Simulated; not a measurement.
Program: an electronic-structure code.

input.yaml

```yaml
crystal:
  periodic: [false, false, false]
  atoms:
    - { symbol: W, position_ang: [0.006382, -0.310613, -0.376737] }
    - { symbol: Cl, position_ang: [0.373028, -0.079958, 2.036913] }
    - { symbol: Cl, position_ang: [2.261261, -0.64325, -0.817166] }
    - { symbol: O, position_ang: [0.269766, 1.468664, -0.345975] }
    - { symbol: H, position_ang: [0.510433, 2.212721, 0.210446] }
    - { symbol: F, position_ang: [-1.80705, -0.069683, -0.073436] }
    - { symbol: O, position_ang: [-0.147818, -2.059988, 0.103678] }
    - { symbol: H, position_ang: [-0.074889, -2.646234, 0.844974] }
    - { symbol: Cl, position_ang: [-0.512105, -0.548117, -2.596376] }
    - { symbol: F, position_ang: [0.963696, 2.988245, 1.768106] }
    - { symbol: H, position_ang: [0.898994, 2.245114, 2.291772] }
basis:
  gaussian: { orbitals: def2-SVP }
hamiltonian:
  xc: hf
neb:
  order_check: false
  images: 1
  f_tol: 0.05
  max_iterations: 8
  climbing: true
  final_atoms:
    - { symbol: W, position_ang: [0.04898557, 0.21255216, -0.57980197] }
    - { symbol: Cl, position_ang: [0.70160933, -0.66355729, 3.72746006] }
    - { symbol: Cl, position_ang: [2.31441528, -0.16602014, -0.96664856] }
    - { symbol: O, position_ang: [0.21541066, 1.86949956, -1.32875507] }
    - { symbol: H, position_ang: [0.46264989, 2.76095494, -1.12425831] }
    - { symbol: F, position_ang: [-1.74837371, 0.53448343, -0.25847773] }
    - { symbol: O, position_ang: [0.00715625, -1.22335294, 0.52711584] }
    - { symbol: H, position_ang: [0.1674952, -1.48522318, 1.42981216] }
    - { symbol: Cl, position_ang: [-0.55124933, -0.88564634, -2.4949725] }
    - { symbol: F, position_ang: [0.43001125, 1.16100649, 1.02814556] }
    - { symbol: H, position_ang: [0.69358761, 0.44220432, 3.08657951] }
  initial_path:
    images:
      - { positions_ang: [[0.006382, -0.310613, -0.376737], [0.373028, -0.079958, 2.036913], [2.261261, -0.64325, -0.817166], [0.269766, 1.468664, -0.345975], [0.510433, 2.212721, 0.210446], [-1.80705, -0.069683, -0.073436], [-0.147818, -2.059988, 0.103678], [-0.074889, -2.646234, 0.844974], [-0.512105, -0.548117, -2.596376], [0.963696, 2.988245, 1.768106], [0.898994, 2.245114, 2.291772]] }
      - { positions_ang: [[-0.01902261, 0.00885242, 0.01069165], [0.05386144, 0.05402477, 2.7493496], [2.3669002, -0.11644196, -0.05073839], [0.08180889, 1.94592069, -0.02394244], [-0.55277427, 2.30405883, -0.72330942], [-1.86586663, 0.1058376, 0.0582421], [-0.11985411, -1.92821585, 0.04532574], [0.26677733, -2.27043062, 0.91340837], [-0.08259665, -0.03054974, -2.37813773], [1.48600123, 1.41563365, 0.62566664], [1.12646317, 1.06821122, 1.81964287]] }
      - { positions_ang: [[0.04898557, 0.21255216, -0.57980197], [0.70160933, -0.66355729, 3.72746006], [2.31441528, -0.16602014, -0.96664856], [0.21541066, 1.86949956, -1.32875507], [0.46264989, 2.76095494, -1.12425831], [-1.74837371, 0.53448343, -0.25847773], [0.00715625, -1.22335294, 0.52711584], [0.1674952, -1.48522318, 1.42981216], [-0.55124933, -0.88564634, -2.4949725], [0.43001125, 1.16100649, 1.02814556], [0.69358761, 0.44220432, 3.08657951]] }
  spring: -5.0
```

Command:

```bash
$ dft run input.yaml --threads 4 --pin off --max-ram 5120MiB --backend cpu --events-out ev --progress --plain --runs-dir out
```

Q: What happens when this is run?

A: The program refused the input.

```
Error: invalid value for `neb.spring`: must be finite and > 0; got -5 eV/Å²
```

Time and hardware: the run behind this (11 atoms in its input) lasted 0.02 s of wall time on 4 threads of Arm Neoverse V2. The host was shared, and the program was a development build.
